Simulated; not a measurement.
Ionisation ladder of rubidium, from Rb XXII to Rb XXX. Each ion is in the ground configuration listed by NIST, and IE = E(next ion) - E(this ion). Method: scalar-relativistic Kohn-Sham, PBE, spin-polarised, spherical densities, finite nucleus; open shells are filled with parallel spins first (spin-orbit coupling, left out, can overturn this in heavy ions); Fermi nuclear charge, rms radius 4.2036 fm; computed with a radial shooting solver on a logarithmic mesh with Libxc functionals.

species	configuration	E (hartree)	IE, Delta-SCF (eV)	-e(HOMO) (eV)	HOMO	<r> HOMO (bohr)	IE, NIST (eV)	kind	error (eV)
Rb XXII	[Ne] 3s2 3p4	-2714.90014	959.08	935.28	3p down	0.438	959	semi-emp.	+0.2
Rb XXIII	[Ne] 3s2 3p3	-2679.65463	1023.8	998.41	3p up	0.432	1024	semi-emp.	-0.2
Rb XXIV	[Ne] 3s2 3p2	-2642.02902	1075.1	1049.7	3p up	0.427	1080	semi-emp.	-4.9
Rb XXV	[Ne] 3s2 3p1	-2602.51984	1125.9	1100.8	3p up	0.423	1125	semi-emp.	+0.9
Rb XXVI	[Ne] 3s2	-2561.14369	1242.5	1219.3	3s	0.431	1243	semi-emp.	0.0
Rb XXVII	[Ne] 3s1	-2515.48083	1298.5	1275.0	3s up	0.427	1294.6	semi-emp.	+4.0
Rb XXVIII	[Ne]	-2467.76019	3152.7	3080.8	2p	0.151	3133	semi-emp.	+19.4
Rb XXIX	[He] 2s2 2p5	-2351.90209	3297.8	3225.9	2p down	0.150	3281	semi-emp.	+16.8
Rb XXX	[He] 2s2 2p4	-2230.71018	3441.7	3370.8	2p down	0.148	3443	semi-emp.	-1.3

Reference values: NIST Atomic Spectra Database (exp. = measured, semi-emp. = semi-empirical, theory = theoretical value adopted there). Errors are taken from the NIST values before rounding. The ionisation energy per charge of the ion left behind rises most, in proportion, at Rb XXVIII ([Ne]), from 48.094 to 112.59 eV. Against the entries that are not theoretical the mean signed error is +0.1 % and the largest +0.6 %. Open shells are spherical and high-spin; term and fine-structure splittings are not resolved.

Cost: 10 timed runs behind this needed 0.1 to 5.4 s of wall time each (median 0.14 s), on one thread (processor not recorded).
